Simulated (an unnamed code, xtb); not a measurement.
# Isomers of C4H7ClSi in order of energy

5 gas-phase structures of C4H7ClSi, from a drawn sample of its isomers (lower ones may exist). Each was relaxed with GFN2-xTB; where two conformers were screened, the lower at r2SCAN-D4/def2-SVP is listed:

A. `C#CC[Si@@H](C)Cl`, a singlet
B. `C#C[C@@H](Cl)[SiH2]C`, a singlet
C. `C#C[Si@@H](C)CCl`, a singlet
D. `C#C[Si](C)(C)Cl`, a singlet
E. `C#CC[SiH2]CCl`, a singlet

**Question.** Make a reasoned guess at their ranking by r2SCAN-D4/def2-SVP single-point energy.

**Answer.** Calculated order at r2SCAN-D4/def2-SVP: D (0.0), A (13.1), C (43.3), B (56.0), E (56.2) kcal/mol. Less than 1 kcal/mol parts B and E, so the order within that pair means little.

Energies above the lowest of each column, in kcal/mol; the last columns are at PBE-D3(BJ)/def2-SVP geometries and were run for some of them only (a dash: not run or not comparable):

```csv
structure,GFN2-xTB,HF/STO-3G,r2SCAN-D4/def2-SVP,PBE-D3(BJ)/def2-SVP,CCSD(T)/def2-SVP + ΔMP2/def2-TZVPP
D,5.6,0.0,0.0,0.0,0.0
A,0.0,15.5,13.1,11.4,15.5
C,36.3,41.6,43.3,41.6,42.9
B,29.7,58.6,56.0,–,–
E,32.1,57.6,56.2,–,–
```

CCSD(T)/def2-SVP + ΔMP2/def2-TZVPP puts D lowest of those it was run on; GFN2-xTB picks A. Flexible structures stand in one conformer each, not always the lowest. Frequencies (GFN2-xTB) were run for A, C, D alone. ΔMP2 is the change of the MP2 energy from the smaller to the larger basis.

Over these structures GFN2-xTB departs from r2SCAN-D4/def2-SVP by 9.8 kcal/mol on average once a common shift is removed. The r2SCAN-D4/def2-SVP energy: about 1.3 s on a shared host (unnamed code).

Hardware for the timed runs behind this: 2 threads of Intel Xeon 6975P-C (Granite Rapids). The machines were shared, and the unnamed code was a development build.
